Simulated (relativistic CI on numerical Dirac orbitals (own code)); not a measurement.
## Electric-dipole transitions in Cf77+

Method of calculation: Dirac-Coulomb-Breit CI, orbitals from a KLI potential per configuration, model QED, unscaled Slater integrals (own radial code, finite nucleus).

Configuration list (outside the closed core [Ne]): 3s²3p⁶3d³, 3s²3p⁵3d⁴, 3s3p⁶3d⁴, 3s²3p⁶3d²4s, 3s²3p⁶3d²4p, 3s²3p⁶3d²4d, 3s²3p⁵3d³4s, 3s²3p⁶3d²4f, 3s²3p⁵3d³4p, 3s²3p⁶3d4s4p, 3s3p⁶3d³4s, 3s²3p⁶3d²5s, 3p⁶3d⁵, 3p⁵3d⁶, 3p⁵3d⁵4s, 3s²3p⁶3d4s², 3s²3p⁶4s²4p, 3s²3p⁶4s²4d. Double excitations out of closed p, d and f shells are left out; levels of such configurations are missing from the list, as are those of other unlisted configurations, and high levels can miss mixing partners. These lack a partner that the ground configuration has and come out too high: 3s²3p⁵3d³4p.

```tsv
λ vac (Å)	Lower	Upper	A (s⁻¹)	E lower (Ry)	E upper (Ry)
6.6265	3s²3p⁶3d³ ²G7/2 [5]	3s²3p⁵3d⁴ ²D°5/2 [145]	2.95e+13	20.344	157.863
6.6555	3s²3p⁶3d³ ²H9/2 [4]	3s²3p⁵3d⁴ ²F°7/2 [144]	4.64e+13	20.176	157.096
6.6730	3s²3p⁶3d³ ⁴F9/2 [10]	3s²3p⁵3d⁴ ⁴D°7/2 [165]	2.34e+13	39.953	176.513
6.6837	3s²3p⁶3d³ ⁴F7/2 [9]	3s²3p⁵3d⁴ ²F°5/2 [161]	3.22e+13	39.479	175.821
6.6845	3s²3p⁶3d³ ⁴F7/2 [9]	3s²3p⁵3d⁴ ²G°9/2 [160]	1.59e+13	39.479	175.805
6.6955	3s²3p⁶3d³ ²H11/2 [12]	3s²3p⁵3d⁴ ²G°9/2 [166]	3.95e+13	40.847	176.947
6.7078	3s²3p⁶3d³ ⁴F9/2 [10]	3s²3p⁵3d⁴ ²G°9/2 [160]	1.94e+13	39.953	175.805
6.7219	3s²3p⁶3d³ ²F7/2 [15]	3s²3p⁵3d⁴ ²F°7/2 [169]	3.54e+13	41.955	177.523
6.7241	3s²3p⁶3d³ ⁴P5/2 [14]	3s²3p⁵3d⁴ ⁴D°7/2 [165]	3.01e+13	40.991	176.513
6.7405	3s²3p⁶3d³ ²H11/2 [12]	3s²3p⁵3d⁴ ²H°11/2 [162]	4.44e+13	40.847	176.039
6.7407	3s²3p⁶3d³ ²D3/2 [1]	3s²3p⁵3d⁴ ⁴D°1/2 [137]	6.28e+13	0.000	135.188
6.7451	3s²3p⁶3d³ ⁴F9/2 [10]	3s²3p⁵3d⁴ ⁴D°7/2 [159]	2.25e+13	39.953	175.054
6.7702	3s²3p⁶3d³ ²D5/2 [7]	3s²3p⁵3d⁴ ²D°5/2 [145]	3.27e+13	23.262	157.863
6.7725	3s²3p⁶3d³ ²G9/2 [33]	3s²3p⁵3d⁴ ²H°11/2 [195]	3.46e+13	60.241	194.795
6.8354	3s²3p⁶3d³ ²G7/2 [5]	3s²3p⁵3d⁴ ²G°7/2 [142]	1.74e+13	20.344	153.660
6.8379	3s²3p⁶3d³ ⁴F5/2 [2]	3s²3p⁵3d⁴ ⁴D°3/2 [139]	2.31e+13	19.307	152.574
6.8493	3s²3p⁶3d³ ²H9/2 [4]	3s²3p⁵3d⁴ ²H°9/2 [140]	2.45e+13	20.176	153.220
7.1060	3s²3p⁵3d⁴ ²H°11/2 [23]	3s3p⁶3d⁴ ²G9/2 [172]	3.85e+13	50.822	179.061
16.137	3s²3p⁶3d³ ²H11/2 [12]	3s²3p⁵3d⁴ ²G°9/2 [121]	5.37e+12	40.847	97.319
16.138	3s²3p⁶3d³ ⁴F5/2 [2]	3s²3p⁵3d⁴ ²D°5/2 [72]	3.11e+12	19.307	75.773
16.171	3s²3p⁶3d³ ²H9/2 [4]	3s²3p⁵3d⁴ ²F°7/2 [79]	2.55e+12	20.176	76.529
16.218	3s²3p⁶3d³ ²D3/2 [1]	3s²3p⁵3d⁴ ²D°3/2 [32]	5.40e+12	0.000	56.189
16.275	3s²3p⁶3d³ ²G7/2 [5]	3s²3p⁵3d⁴ ²F°5/2 [77]	4.33e+12	20.344	76.336
16.292	3s²3p⁶3d³ ²H9/2 [4]	3s²3p⁵3d⁴ ²H°9/2 [76]	5.13e+12	20.176	76.110
16.292	3s²3p⁶3d³ ⁴F5/2 [2]	3s²3p⁵3d⁴ ⁴D°3/2 [69]	3.91e+12	19.307	75.241
16.327	3s²3p⁶3d³ ²D5/2 [7]	3s²3p⁵3d⁴ ²D°5/2 [83]	5.26e+12	23.262	79.075
16.349	3s²3p⁶3d³ ²G7/2 [5]	3s²3p⁵3d⁴ ²G°7/2 [75]	4.28e+12	20.344	76.081
16.420	3s²3p⁶3d³ ²D3/2 [1]	3s²3p⁵3d⁴ ²F°5/2 [31]	4.83e+12	0.000	55.496
16.552	3s²3p⁶3d³ ⁴F9/2 [10]	3s²3p⁵3d⁴ ²H°9/2 [109]	4.04e+12	39.953	95.007
16.648	3s²3p⁶3d³ ²H11/2 [12]	3s²3p⁵3d⁴ ²H°11/2 [112]	4.04e+12	40.847	95.583
```

Terms are leading LS components. Brackets give the number of a level in order of energy, since labels repeat. The list gives strong lines, with weight on those to low levels, without lines whose two gauges differ by over a factor of 2.5, among the lowest 200 of 2050 levels, so that lines to higher ones, which can be the strongest, are missing. Levels whose partners in the same complex of configurations lie outside the list can be far off, and so can their lines. Rates are taken at the computed energies, electric ones in the length gauge.

At this charge energies of transitions that change n are usually good to better than 1 %, and those within a shell (Δn = 0) to a few per cent.

LS names give the leading component of a level, which can be under half, so a name can repeat, a term be missing and a line seem to break the LS rules.

Run time: the run behind this took 1.2 s (wall time) on one thread of Intel Xeon Platinum 8375C (Ice Lake). The host was shared, so the time is rough.
